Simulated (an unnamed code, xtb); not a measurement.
# Ranking isomers of C5H8Si

3 gas-phase structures of C5H8Si, from a drawn sample of its isomers (lower ones may exist). Each was relaxed with GFN2-xTB:

A. `CC1=CC=C[SiH2]1`, a singlet
B. `CC1=C[SiH2]C=C1`, a singlet
C. `C[SiH]1C=CC=C1`, a singlet

Task: Estimate their order in r2SCAN-D4/def2-SVP energy at these geometries, lowest first.

Result: Calculated order at r2SCAN-D4/def2-SVP: C (0.0), B (20.5), A (27.6) kJ/mol.

Energies above the lowest of each column, in kJ/mol; the last columns are at B3LYP/def2-SVP geometries:

```json
{"structure": "C", "GFN2-xTB": "42.4", "HF/STO-3G": "0.0", "r2SCAN-D4/def2-SVP": "0.0", "B3LYP/def2-SVP": "0.0", "CCSD(T)/def2-SVP + ΔMP2/def2-TZVPP": "0.0"}
{"structure": "B", "GFN2-xTB": "0.0", "HF/STO-3G": "27.4", "r2SCAN-D4/def2-SVP": "20.5", "B3LYP/def2-SVP": "18.4", "CCSD(T)/def2-SVP + ΔMP2/def2-TZVPP": "24.5"}
{"structure": "A", "GFN2-xTB": "3.6", "HF/STO-3G": "31.4", "r2SCAN-D4/def2-SVP": "27.6", "B3LYP/def2-SVP": "23.7", "CCSD(T)/def2-SVP + ΔMP2/def2-TZVPP": "33.2"}
```

CCSD(T)/def2-SVP + ΔMP2/def2-TZVPP puts C lowest; GFN2-xTB picks B. ΔMP2 is the change of the MP2 energy from the smaller to the larger basis.

Programs: unnamed code, xtb 6.7.1.

Wall times with 14 atoms in the input: unnamed code (15 runs), 0.18 to 15 s each. They ran on 2 threads of Intel Xeon 6975P-C (Granite Rapids). Each time covers all that its run computed. The hosts were shared with other jobs. The unnamed code was a development build.
